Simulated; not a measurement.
Reactions of GeH₆O₂Si, SMILES `O[SiH2][GeH2][OH]`.

Calculated with an electronic-structure code (gas phase, PBE0-D4/def2-TZVP geometries, no zero-point term in ΔE). CCSD(T)/CBS adds triple-zeta CCSD(T) − MP2 to the extrapolated MP2 energy (def2 sets, frozen cores). This one scheme is used for every species, atoms too. DFT in def2-TZVPP. No spin–orbit coupling; open shells (•) take unrestricted orbitals. Spin–orbit coupling would lower the free atoms: a little for Cl. For Ge outer-core shells are correlated without core-valence functions, so the limit isn't a true one: a few kJ/mol of doubt a bond, and 10 to 20 or more in all where bonds break to atoms. Scalar relativity is left out up to krypton. Each species was taken in one conformer, which may not be the lowest.

```
                                                                                            reaction  ωB97X-V (kcal/mol)  B2PLYP (kcal/mol)
           `O[SiH2][GeH2][OH]` + `Cl[C@@H]1[SiH2][C@H]1Cl` → `[OH][GeH2][SiH](O)Cl` + `ClC1C[SiH2]1`               -45.0              -45.0
           `O[SiH2][GeH2][OH]` + `CO[SiH](F)S[SiH2]Cl` → `CO[SiH](O)[GeH2][OH]` + `F[SiH2]S[SiH2]Cl`                -1.3               -1.3
                                             `O[SiH2][GeH2][OH]` + `BN` → `BN[SiH2]O` + `[OH][GeH3]`               -12.8              -13.3
                               `O[SiH2][GeH2][OH]` + `O[SiH2]O` → `O[SiH2][O][GeH2][OH]` + `O[SiH3]`               -13.1              -13.7
                                           `O[SiH2][GeH2][OH]` + `OCS` → `O[SiH2]OCS` + `[OH][GeH3]`               -29.0              -29.5
                                               `O[SiH2][GeH2][OH]` + Cl• → `O[SiH][GeH2][OH]`• + HCl               -13.9              -14.1
`O[SiH2][GeH2][OH]` + `O[Si@@H](Cl)N[Si@@H](O)Cl` → `[OH][GeH2][NH][SiH](O)Cl` + `O[SiH2][SiH](O)Cl`                13.6               14.3
                       `O[SiH2][GeH2][OH]` + `C=C[SiH2]CN` → `C=C[SiH2][SiH2]O` + `N[CH2][GeH2][OH]`                 2.1                2.6
                      `O[SiH2][GeH2][OH]` + `[CH3][AlH][OH]` → `[CH3][AlH][O][SiH2]O` + `[OH][GeH3]`               -31.0              -32.1
                   `O[SiH2][GeH2][OH]` + `C=C=C([SiH3])Cl` → `[OH][GeH2][SiH2][SiH3]` + `C=C=C(O)Cl`                35.9               38.8
```

Task: Give the CCSD(T)/CBS values in the same order. (Estimate.)

Result: The calculation gave: -45.4, -1.3, -13.3, -12.9, -28.9, -14.4, 14.1, 1.9, -31.2, 38.7 kcal/mol.

Largest T1 diagnostic: 0.014, for `O[SiH][GeH2][OH]`•.

Wall-clock times of runs on species here (2 to 14 atoms): PBE0-D4/def2-TZVPP single point (28 runs), 0.2 to 8.5 s each on 2 to 4 threads, plus one NVIDIA H100 GPU for 4 of the runs; wB97X-V/def2-TZVPP single point (28 runs), 0.6 to 20 s each on 2 to 4 threads, plus one NVIDIA H100 GPU for 4 of the runs; CCSD(T)/def2-TZVPP single point (28 runs), 0.25 s to 6.9 min each on 2 to 4 threads, plus one NVIDIA H100 GPU for 7 of the runs; PBE0-D4/def2-TZVP relaxation (28 runs), 0.65 s to 2.8 min each on 2 to 4 threads, plus one NVIDIA H100 GPU for 7 of the runs; PBE0-D4/def2-TZVP vibrational analysis (16 runs), 1.5 s to 6.5 min each on 2 to 4 threads. They ran on various AMD EPYC, Arm Neoverse and Intel Xeon processors (where recorded). Some hosts and some GPUs were shared, and the program was a development build.
